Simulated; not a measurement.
The structure below was handed to an optimiser as a first guess. Zn(Me)(OH), multiplicity 3.

```xyz
7

Zn     0.0680    -0.4790     0.5585
C     -0.1551     1.1532    -0.6044
H     -0.8460     1.8434    -0.2094
H     -0.4858     0.7541    -1.5596
H      0.8216     1.6259    -0.7109
O      0.3051    -2.1611     0.8848
H      0.2922    -2.7365     1.6411
```
Charge 0, spin multiplicity 3.

The numbers are results of PBE0/def2-TZVP, unrestricted, not measurements.

After 26 energy evaluations the energy has fallen by 54.9 kcal/mol and it ends as a complex of CH3 + HOZn (closest contact H4···O6 2.4 Å). Against the intended bonding: No longer counted as bonds: Zn1–C2 (2.02 → 3.30 Å). The end point (Cs): minimum of the loosely bound pieces.

Final geometry:
```xyz
7

Zn     0.3402    -0.5437     1.9359
C     -0.1239     1.2266    -0.8140
H     -1.0364     1.7892    -0.6736
H     -0.1508     0.1452    -0.8617
H      0.7996     1.7580    -0.9982
O      0.0683    -1.7288     0.5642
H      0.1029    -2.6465     0.8475
```

At this level the state lies 72.1 kcal/mol above the end found at multiplicity 1. At the end point <S²> = 2.01. Which piece holds the spin is not read from the run. Distances between the pieces and their soft modes are only loosely converged. Bonds are judged by distance (1.2 times the sum of covalent radii, 1.32 for bridging hydrogen, 1.5 where pieces are held stiffly; atoms across a flat four-ring of two O, N, S or halogen bridges, and doubly bridged s-block atoms, are not joined).
